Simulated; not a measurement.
# Worked example: C2H10OSi2 + CH4O2Zn → CH8O2Si2 + C2H6OZn

Species: C2H10OSi2 `C[SiH](C)O[SiH3]`, singlet; CH4O2Zn `C[O][Zn][OH]`, singlet; CH8O2Si2 `C[SiH](O)O[SiH3]`, singlet; C2H6OZn `C[O][Zn][CH3]`, singlet. The partners trade CH3 for OH: Si–CH3 and Zn–OH bonds give way to Si–OH and Zn–CH3.

Shapes, held fixed at every level: PBE0-D4/def2-TZVP. Flexible molecules stand in one conformer, not always the lowest. Programs: an electronic-structure code. Electronic energies: no zero-point or thermal term.

At wB97X-V/def2-TZVPP; 1 Eh = 2625.50 kJ/mol:

```
  species   energy (Eh)
C2H10OSi2   -736.495906
  CH4O2Zn  -1970.224550
 CH8O2Si2   -772.458107
  C2H6OZn  -1934.288325
```

Task: Work out ΔE of the reaction at this level.

Result: 
1. Products less reactants: (-772.458107) + (-1934.288325) − [(-736.495906) + (-1970.224550)] = -0.025976 Eh = -68.2 kJ/mol.

Other levels give -73.8 (wB97M-V/def2-TZVPP) to -66.7 kJ/mol (PBE-D4/def2-TZVPP). No measured value is set beside it here. Relativity is left out for Zn.

Timing: 29 timed runs behind this (inputs of 8 to 15 atoms) took 1.8 to 87 s of wall time each (median 6.5 s), on 2 to 4 threads of AMD EPYC 7R13 or Arm Neoverse V1, plus one NVIDIA H100 GPU for 15 of the runs. The hosts and some GPUs were shared, so the times are rough. The program was a development build.
